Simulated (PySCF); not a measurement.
A GIAO shielding run with PySCF (density fitting, non-relativistic, gas phase) on `C[N]1(C)CC[N](C)(C)->[Ti]<-1([F])([F])([F])[F]`, C₆H₁₆F₄N₂Ti:

```
$ OMP_NUM_THREADS=2 python probes_run.py task.json out

{"job": {"kind": "nmr", "xc": "PBE", "basis": {"default": "pcSseg-1", "Ti": "pcSseg-2"}, "pop": false}, "charge": 0, "multiplicity": 1}
Ti    -1.225243    -1.223126    -0.010902
F     -0.979321    -0.923943     1.750183
F     -0.910060    -0.962075    -1.767064
N      1.102225    -0.988053    -0.014095
C      1.665838    -1.336947     1.290441
C      1.659259    -1.880235    -1.033187
C      1.352342     0.415763    -0.359782
C      0.411774     1.353003     0.370967
N     -0.990319     1.106398     0.016880
C     -1.333311     1.680743    -1.284029
C     -1.886707     1.653745     1.037460
H      2.769545    -1.272412     1.265863
H      1.368239    -2.362756     1.543922
H      1.270099    -0.681304     2.072453
H      2.756445    -1.764014    -1.104054
H      1.193328    -1.660053    -2.000437
H      1.418942    -2.917272    -0.766100
H      1.215558     0.520207    -1.445251
H      2.401342     0.691046    -0.137958
H      0.689085     2.403042     0.156469
H      0.510739     1.210499     1.456192
H     -1.267225     2.784189    -1.251112
H     -2.358506     1.386760    -1.544077
H     -0.674614     1.290611    -2.066365
H     -1.764729     2.749222     1.124852
H     -2.923208     1.424107     0.759151
H     -1.676150     1.172662     1.999373
F     -2.961875    -0.952060    -0.050872
F     -0.952991    -2.959968     0.021617
```

Hardware: 2 threads of an Intel Xeon Platinum 8488C, shared host.

Problem. How large is the calculation?

Solution. 124 electrons, 357 basis functions and 1760 auxiliary functions.

Problem. How long does it take, and how much memory does it need?

Solution. 3.3 min of wall time, with 15 SCF cycles; peak memory 2.8 GiB. Times on a shared host scatter by some tens of per cent.
